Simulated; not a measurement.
`C[O][GaH][Br]` + H₂O → `C[O][GaH][OH]` + HBr at 400 K and 1 bar (formal hydrolysis of a Ga–Br bond).

Calculated with an electronic-structure code (gas phase, PBE0-D4/def2-TZVP geometries, no zero-point term in ΔE). CCSD(T)/CBS adds triple-zeta CCSD(T) − MP2 to the extrapolated MP2 energy (def2 sets, frozen cores). This one scheme is used for every species. For Br, Ga outer-core shells are correlated without core-valence functions, which leaves a few kJ/mol of doubt a bond. Scalar relativity is left out up to krypton. One conformer a species, not always the lowest.

```json
{"species": "`C[O][GaH][Br]`", "CCSD(T)/CBS energy (Eh)": "-4612.95790", "H − E (kJ/mol)": "159.8", "S (J/(mol·K))": "380.7"}
{"species": "H₂O", "CCSD(T)/CBS energy (Eh)": "-76.37941", "H − E (kJ/mol)": "69.8", "S (J/(mol·K))": "198.6"}
{"species": "`C[O][GaH][OH]`", "CCSD(T)/CBS energy (Eh)": "-2115.38867", "H − E (kJ/mol)": "193.6", "S (J/(mol·K))": "367.0"}
{"species": "HBr", "CCSD(T)/CBS energy (Eh)": "-2573.91920", "H − E (kJ/mol)": "27.6", "S (J/(mol·K))": "207.2"}
```

H − E and S are ideal-gas, rigid-rotor, harmonic terms from PBE0-D4/def2-TZVP, for one conformer and one mirror image of each species. 1 Eh = 2625.50 kJ/mol, R = 8.31446 J/(mol·K).

By hand: ΔE, ΔH, ΔS and ΔG.

ΔE = (-2115.38867) + (-2573.91920) − (-4612.95790) − (-76.37941) = 0.02944 Eh = 77.3 kJ/mol. Δ(H − E) = 193.6 + 27.6 − 159.8 − 69.8 = -8.4, so ΔH = 68.9 kJ/mol. ΔS = 367.0 + 207.2 − 380.7 − 198.6 = -5.1 J/(mol·K). ΔG = 68.9 − 400 × (-5.1)/1000 = 70.9 kJ/mol.

By hand: the equilibrium constant, and the temperature at which ΔG would vanish if ΔH and ΔS stayed fixed.

log₁₀ K = −ΔG/(RT ln 10) = -9.3. ΔH and −TΔS have one sign here, so there is no such temperature. One of them is within its doubt of zero, so this could turn.

The number of gas molecules stays the same, so ΔS is small and ΔH decides. A doubt of 5 kJ/mol in ΔE shifts log₁₀ K by 0.7 here. Other conformers and mirror images would add mixing entropy, several J/(mol·K) or more a flexible species. These are equilibria of isolated gas molecules and say nothing of rates. Largest T1 diagnostic: 0.015 (customary marks: 0.02 for closed shells, 0.045 for open ones).

Wall-clock times of runs on species here (2 to 9 atoms): PBE0-D4/def2-TZVP relaxation (4 runs), 0.8 to 41 s each on 2 to 4 threads, plus one NVIDIA H100 GPU for one of the runs; PBE0-D4/def2-TZVP vibrational analysis (4 runs), 0.8 s to 2.4 min each on 2 to 4 threads, plus one NVIDIA H100 GPU for one of the runs. They ran on AMD EPYC 7R13 or Arm Neoverse V2 (where recorded). Some hosts and some GPUs were shared, so the times are rough. The program was a development build.
